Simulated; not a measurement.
Reactions of `CNBB(O)S`.

Calculated with an electronic-structure code (gas phase, PBE0-D4/def2-TZVP geometries, no zero-point term in ΔE). CCSD(T)/CBS adds triple-zeta CCSD(T) − MP2 to the extrapolated MP2 energy (def2 sets, frozen cores). This one scheme is used for every species, atoms too. DFT in def2-TZVPP. B3LYP here is the variant with VWN-RPA as its local correlation; programs differ in this. No spin–orbit coupling; open shells (•) take unrestricted orbitals. Spin–orbit coupling would lower the free atoms: a little for B, C, O, S. Bonds to Br are less sure, by a few kJ/mol each and by 10 to 20 or more in all where they break to atoms, as the def2 sets lack core-valence functions. Scalar relativity is left out up to krypton. One conformer a species, not always the lowest. Close contacts that the SMILES don't draw, and that count in the energies: Br···B 2.32 Å in `BCBr`.

```
                                             reaction  r2SCAN-D4 (eV)  MP2/CBS(def2) (eV)  B3LYP-D4 (eV)  PBE-D4 (eV)
`CNBB(O)S` + `C1C[SiH2]1` → `BB(O)S` + `CNC1C[SiH2]1`            2.37                2.36           2.33         2.36
            `CNBB(O)S` + `BCBr` → `BB(O)S` + `CNBCBr`            0.28                0.29           0.20         0.33
                  `CNBB(O)S` + H₂ → `BB(O)S` + CH₃NH₂            1.56                1.59           1.53         1.60
                  `CNBB(O)S` + H₂O → `OB(O)S` + `BNC`           -1.40               -1.36          -1.40        -1.26
         `CNBB(O)S` → 2 B• + C• + 7 H• + N• + O• + S•           52.12               52.63          52.01        53.15
               `CNBB(O)S` + Cl₂ → `CNBCl` + `OB(S)Cl`           -3.84               -3.96          -3.66        -3.57
              `CNBB(O)S` + `BNC` → `BNBNC` + `CB(O)S`           -1.62               -1.69          -1.58        -1.48
                `CNBB(O)S` + `OCF` → `CNBOCF` + `OBS`           -1.27               -1.28          -1.28        -1.13
                `CNBB(O)S` + `BF` → `CNBF` + `BB(O)S`            0.17                0.24           0.19         0.22
            `CNBB(O)S` + `O=CO` → `O=COB(O)S` + `BNC`           -1.24               -1.27          -1.26        -1.09
```

Q: Give the CCSD(T)/CBS values in the same order. (Best estimate.)

A: Computed: 2.34, 0.26, 1.52, -1.34, 51.65, -3.74, -1.61, -1.25, 0.22, -1.24 eV.

Largest T1 diagnostic: 0.016, for `O=CO`.

Wall-clock times of runs on species here (2 to 14 atoms): PBE-D4/def2-TZVPP single point (23 runs), 0.1 to 3.5 s each on 2 to 4 threads; PBE0-D4/def2-TZVPP single point (23 runs), 0.05 to 4 s each on 2 to 4 threads; B3LYP-D4/def2-TZVPP single point (23 runs), 0.1 to 6.5 s each on 2 to 4 threads; PBE0-D4/def2-TZVP relaxation (23 runs), 0.15 s to 2.7 min each on 2 to 4 threads; CCSD(T)/def2-TZVPP single point (23 runs), 0.1 s to 16 min each on 2 to 4 threads, plus one NVIDIA H100 GPU for one of the runs; PBE0-D4/def2-TZVP vibrational analysis (21 runs), 0.15 s to 4.1 min each on 2 to 4 threads. They ran on various AMD EPYC, Arm Neoverse and Intel Xeon processors (where recorded). Some hosts and some GPUs were shared, so the times are rough. The program was a development build.
